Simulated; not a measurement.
Reactions of `B[O][GeH3]`.

Gas-phase electronic energies from the program, PBE0-D4/def2-TZVP geometries. CCSD(T)/CBS is the MP2 limit (def2-TZVPP, def2-QZVPP) plus CCSD(T) − MP2 in def2-TZVPP, frozen cores. This one scheme is used for every species, atoms too. DFT in def2-TZVPP. B3LYP here is the variant with VWN-RPA as its local correlation; programs differ in this. No spin–orbit coupling; open shells (•) take unrestricted orbitals. Spin–orbit coupling would lower the free atoms: a little for B, O; clearly for Ge. For Ge outer-core shells are correlated without core-valence functions, so the limit isn't a true one: a few kJ/mol of doubt a bond, and 10 to 20 or more in all where bonds break to atoms. Scalar relativity is left out up to krypton. Each species was taken in one conformer, which may not be the lowest.

| reaction | CCSD(T)/CBS(def2) (eV) |
| --- | --- |
| `B[O][GeH3]` + `N[SiH]([SiH3])S` → `BN[SiH]([SiH3])S` + `[OH][GeH3]` | 0.01 |
| `B[O][GeH3]` + `CC#CS` → `CC#C[S][GeH3]` + `BO` | -0.29 |
| `B[O][GeH3]` + `[SiH3][SiH2]S` → `S[SiH2][SiH2][GeH3]` + `BO` | ? |
| `B[O][GeH3]` + `N=CS` → `N=[C](S)[GeH3]` + `BO` | 0.37 |
| `B[O][GeH3]` + `CCC#N` → `C[CH]([GeH3])C#N` + `BO` | 0.37 |
| `B[O][GeH3]` → B• + Ge• + 5 H• + O• | ? |

Task: Fill in the missing values. (An estimate is asked.)

Result: The calculation gave: `B[O][GeH3]` + `[SiH3][SiH2]S` → `S[SiH2][SiH2][GeH3]` + `BO`: -0.06 eV; `B[O][GeH3]` → B• + Ge• + 5 H• + O•: +27.09 eV.

Largest T1 diagnostic: 0.014, for B•.

Wall-clock times of runs on species here (5 to 13 atoms): PBE0-D4/def2-TZVPP single point (13 runs), 0.4 to 4.8 s each; PBE0-D4/def2-TZVP vibrational analysis (7 runs), 11 s to 2 min each. They ran on 2 to 4 threads of various AMD EPYC, Arm Neoverse and Intel Xeon processors (where recorded). Some hosts were shared with other jobs. The program was a development build.
